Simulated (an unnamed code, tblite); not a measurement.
Cost and result up the ladder for AsH2(OEt) (C2H7AsO) (11 atoms). Charge 0, multiplicity 1. Geometry: r2SCAN-D4/def2-SVP.

```xyz
11

As    0.935    0.200   -2.175
H     2.064   -0.809   -2.354
H    -0.059   -0.758   -2.860
O     0.631   -0.308   -0.459
C    -0.410    0.390    0.206
C    -0.378   -0.007    1.666
H    -0.286    1.489    0.103
H    -1.397    0.136   -0.236
H    -1.181    0.498    2.225
H    -0.509   -1.095    1.769
H     0.590    0.265    2.115
```

The unnamed code on 4 threads of Arm Neoverse V1 on a shared host; xTB runs through tblite. Times are rough, summed over both states, and most runs start from the orbitals of an earlier one. PBE0-D4/def2-TZVP serves as the yardstick here, not as an exact answer. The other state is a doublet.

The xTB rows come from tblite.

Raw xTB energies of ions are shifted by several eV.

```json
{"level": "GFN2-xTB", "functions": "28", "wall time": "-", "vertical IE (eV)": "13.85", "difference from PBE0-D4/def2-TZVP (eV)": "4.58"}
{"level": "GFN1-xTB", "functions": "35", "wall time": "-", "vertical IE (eV)": "15.22", "difference from PBE0-D4/def2-TZVP (eV)": "5.95"}
{"level": "PBE-D4/def2-TZVP", "functions": "183", "wall time": "4.4 s", "vertical IE (eV)": "9.01", "difference from PBE0-D4/def2-TZVP (eV)": "-0.26"}
{"level": "PBE0-D4/def2-TZVP", "functions": "183", "wall time": "7.1 s", "vertical IE (eV)": "9.27", "difference from PBE0-D4/def2-TZVP (eV)": "0.00"}
{"level": "r2SCAN-D4/def2-TZVP", "functions": "183", "wall time": "9.9 s", "vertical IE (eV)": "9.14", "difference from PBE0-D4/def2-TZVP (eV)": "-0.14"}
```
